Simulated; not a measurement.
Cost and result up the ladder for C22H28, a nanocrystal cut from cubic diamond (50 atoms). The state is a singlet with charge 0. Geometry: PBE-D4/def2-SVP.

Cartesian coordinates in Å:
```
C 1.006 -2.257 -1.136
C 1.809 -0.018 -2.031
C 0.881 -2.651 1.339
C -1.226 -2.428 -0.006
C -0.429 -0.197 -0.876
C -2.684 -0.363 0.245
C -0.557 -0.586 1.591
C -1.892 1.847 -0.638
C 1.673 -0.415 0.462
C 2.479 1.805 -0.441
C 0.235 1.621 0.709
C 0.369 2.020 -1.783
C -2.022 1.459 1.838
C 0.219 -2.956 -0.016
C 1.028 -0.735 -0.916
C 1.817 1.501 -1.798
C 0.885 -1.133 1.577
C -1.246 -0.909 0.236
C -0.439 1.342 -0.664
C -2.686 1.156 0.483
C -0.577 0.938 1.828
C 1.690 1.111 0.679
H 2.050 -2.640 -1.172
H 0.549 -2.480 -2.126
H 1.347 -0.255 -3.015
H 2.850 -0.410 -2.063
H 1.922 -3.041 1.354
H 0.333 -3.163 2.159
H -1.725 -2.654 -0.974
H -1.817 -2.937 0.787
H -0.910 -0.417 -1.860
H -3.175 -0.602 -0.725
H -3.271 -0.879 1.037
H -1.129 -1.089 2.405
H -2.368 1.651 -1.625
H -1.898 2.950 -0.493
H 2.721 -0.794 0.455
H 3.532 1.450 -0.441
H 2.507 2.902 -0.265
H 0.238 2.722 0.881
H -0.121 1.823 -2.763
H 0.355 3.122 -1.634
H -2.594 0.981 2.662
H -2.030 2.554 2.033
H 0.213 -4.053 -0.193
H 2.384 2.001 -2.612
H 1.364 -0.907 2.556
H -3.732 1.532 0.485
H -0.092 1.154 2.806
H 2.165 1.327 1.663
```

The program on 2 threads of AMD EPYC 7R13 on a shared host and a share (18 GiB) of an NVIDIA H100 80GB HBM3. Times are rough, and most runs start from the orbitals of an earlier one. PBE0-D4/def2-TZVP serves as the yardstick here, not as an exact answer. Differences are given only for rows in sets of like size (and for xTB, whose basis is part of the method), since another set adds its own error. Binding counts from free atoms at the same level (C triplet, H doublet; other spins of the atoms weren't run), without zero-point energy or a counterpoise term.

Single mean-field runs in def2-SVP, def2-TZVP are fitted with def2-universal-jkfit.

| level | functions | wall time | binding energy per atom (eV) | difference from PBE0-D4/def2-TZVP (eV) |
| --- | --- | --- | --- | --- |
| PBE-D4/def2-SVP | 448 | 3.8 s | 4.98 | – |
| PBE0-D4/def2-SVP | 448 | 5.5 s | 4.93 | – |
| PBE-D4/def2-TZVP | 850 | 6 s | 4.90 | 0.06 |
| r2SCAN-D4/def2-TZVP | 850 | 8 s | 4.78 | -0.06 |
| PBE0-D4/def2-TZVP (with forces) | 850 | 9.5 s | 4.84 | 0.00 |
